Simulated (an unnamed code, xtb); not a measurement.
One start relaxed at several levels (xtb for GFN2-xTB, else the unnamed code in def2-TZVP; correlated levels with the program's default frozen cores; the unnamed code runs restricted): disilylmethane (intended: SMILES [SiH3]C[SiH3]), torsions set: Si1-C2-Si3-H9 = -60 deg, H4-Si1-C2-Si3 = 120 deg.

```xyz
11

Si    -1.1741     0.7071    -0.8652
C      0.2232    -0.5288    -0.5096
Si     1.0283    -0.3596     1.2014
H     -0.8293     1.5228    -2.0351
H     -2.4173    -0.0181    -1.1408
H     -1.3614     1.5893     0.2896
H      0.9936    -0.4199    -1.2742
H     -0.1663    -1.5416    -0.6174
H      1.6101     0.9763     1.3471
H      2.0763    -1.3714     1.3575
H      0.0169    -0.5562     2.2466
```
Charge 0, spin multiplicity 1.

MP2 started from a stationary point reached with B3LYP (VWN5)/def2-TZVP. The start has about Cs symmetry, which a relaxation tends to keep; saddle points are then followed down their imaginary modes, and whether a run stops on one can hang on numerical noise. Bonds are judged by distance (1.2 times the sum of covalent radii, 1.32 for bridging hydrogen, 1.5 where pieces are held stiffly; atoms across a flat four-ring of two O, N, S or halogen bridges, and doubly bridged s-block atoms, are not joined).

```json
[
 {"level": "GFN2-xTB", "first stationary point": "first-order saddle, 112i cm⁻¹", "lowering from it (kcal/mol)": "1.1", "final structure": "same bonds", "point group": "C2v", "C–Si bonds (Å)": "1.899", "C–H bonds (Å)": "1.091", "Si–H bonds (Å)": "1.464 to 1.467", "lowest mode (cm⁻¹)": "103", "rough cost (core-s, shared machine)": "-"},
 {"level": "PBE", "first stationary point": "first-order saddle, 110i cm⁻¹", "lowering from it (kcal/mol)": "1.0", "final structure": "same bonds", "point group": "C2v", "C–Si bonds (Å)": "1.885", "C–H bonds (Å)": "1.102", "Si–H bonds (Å)": "1.496 to 1.497", "lowest mode (cm⁻¹)": "74", "rough cost (core-s, shared machine)": "400"},
 {"level": "B3LYP (VWN5)", "first stationary point": "first-order saddle, 116i cm⁻¹", "lowering from it (kcal/mol)": "1.1", "final structure": "same bonds", "point group": "C2v", "C–Si bonds (Å)": "1.881", "C–H bonds (Å)": "1.095", "Si–H bonds (Å)": "1.483 to 1.484", "lowest mode (cm⁻¹)": "79", "rough cost (core-s, shared machine)": "400"},
 {"level": "MP2", "first stationary point": "first-order saddle, 123i cm⁻¹", "lowering from it (kcal/mol)": "1.2", "final structure": "same bonds", "point group": "C2v", "C–Si bonds (Å)": "1.875", "C–H bonds (Å)": "1.095", "Si–H bonds (Å)": "1.480", "lowest mode (cm⁻¹)": "78", "rough cost (core-s, shared machine)": "1000 (from a pre-relaxed start)"}
]
```
